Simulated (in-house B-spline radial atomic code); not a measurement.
## Response and correlation of the protactinium ion Pa¹¹⁺

Closed shell [Xe] 4f14 5d10 6s2. Computed with an all-electron radial atomic-structure program (B-spline basis): Dirac-Hartree-Fock, relativistic RPA (time-dependent Dirac-Hartree-Fock) for the response and second-order many-body perturbation theory for correlation, no-pair Dirac-Coulomb Hamiltonian, finite nucleus.

Command:
```bash
python run_mb.py task.json out
```
Settings (nuclear radius in fm, box in bohr, cutoff in hartree):
```
basis_form          2
Z                   91
core_configuration  [Xe] 4f14 5d10 6s2
rms_radius          5.69952
mass_number         231
speed_of_light      137.036
box_radius          6.164
lmax                7
intervals           59
virtual_cutoff      207025.0
```

Run time, properties included: 20 s on 1 thread of Arm Neoverse V1 (shared host).

| multipole (bohr³, bohr⁵, bohr⁷) | uncoupled | coupled RPA |
| --- | --- | --- |
| dipole | 2.584 | 2.2303 |
| quadrupole | 1.8535 | 2.0379 |
| octupole | 4.7454 | ? |

Task: What is the coupled octupole polarisability?

Result: 5.7574 atomic units, +21 % against the uncoupled value.

Task: Which subshells carry the dipole polarisability?

Result: 6s1/2 81.0 %, 5d5/2 11.6 %, 5d3/2 7.3 %.

Task: What does the dipole shielding factor come to?

Result: The dipole shielding factor is 0.876, against the exact N/Z = 80/91 = 0.879 of the non-relativistic theorem.

Dipole polarisability at imaginary frequency:

```json
{"u (Eh)": "0", "α(iu) (bohr³)": "2.23"}
{"u (Eh)": "0.831", "α(iu) (bohr³)": "1.65"}
{"u (Eh)": "2.08", "α(iu) (bohr³)": "0.9708"}
{"u (Eh)": "4.16", "α(iu) (bohr³)": "0.5344"}
{"u (Eh)": "6.24", "α(iu) (bohr³)": "0.336"}
{"u (Eh)": "8.31", "α(iu) (bohr³)": "0.2305"}
{"u (Eh)": "12.5", "α(iu) (bohr³)": "0.1295"}
{"u (Eh)": "16.6", "α(iu) (bohr³)": "0.08587"}
{"u (Eh)": "20.8", "α(iu) (bohr³)": "0.06179"}
{"u (Eh)": "29.1", "α(iu) (bohr³)": "0.03757"}
{"u (Eh)": "41.6", "α(iu) (bohr³)": "0.0217"}
{"u (Eh)": "62.4", "α(iu) (bohr³)": "0.01123"}
{"u (Eh)": "83.1", "α(iu) (bohr³)": "0.006886"}
{"u (Eh)": "125", "α(iu) (bohr³)": "0.003322"}
{"u (Eh)": "208", "α(iu) (bohr³)": "0.001285"}
{"u (Eh)": "416", "α(iu) (bohr³)": "0.0003369"}
```

Task: What dispersion coefficients follow for two such ions (the dispersion part alone)?

Result: C6 = (3/π)∫α(iu)²du = 6.907 hartree·bohr⁶ and C8 = 40.6 hartree·bohr⁸.

Lowest J = 1 odd-parity excitations:

| energy (eV) | oscillator strength | leading channel | weight |
| --- | --- | --- | --- |
| 18.332 | 0.18 | 6s1/2 → p1/2 | 0.97 |
| 34.351 | 1.66 | 6s1/2 → p3/2 | 0.949 |
| 89.843 | 0.21 | 6s1/2 → p1/2 | 0.947 |
| 90.732 | 0.195 | 5d3/2 → p1/2 | 0.918 |
| 95.278 | 0.352 | 6s1/2 → p3/2 | 0.668 |
| 95.872 | 0.0651 | 6s1/2 → p3/2 | 0.329 |
| 96.387 | 0.446 | 5d5/2 → p3/2 | 0.554 |
| 102.71 | 0.466 | 5d3/2 → f5/2 | 0.404 |

Second-order correlation energy by the highest angular momentum of the excited pair (hartree): s -0.03746, p -0.3253, d -0.8028, f -1.852, g -1.582, h -0.5727, i -0.2645, k -0.1334.

Task: What is the second-order correlation energy at the partial-wave limit?

Result: The listed waves sum to -5.5697 hartree; extrapolating the increments as (l + 1/2)⁻⁴ gives -5.8424 hartree, -1.99 eV per electron.
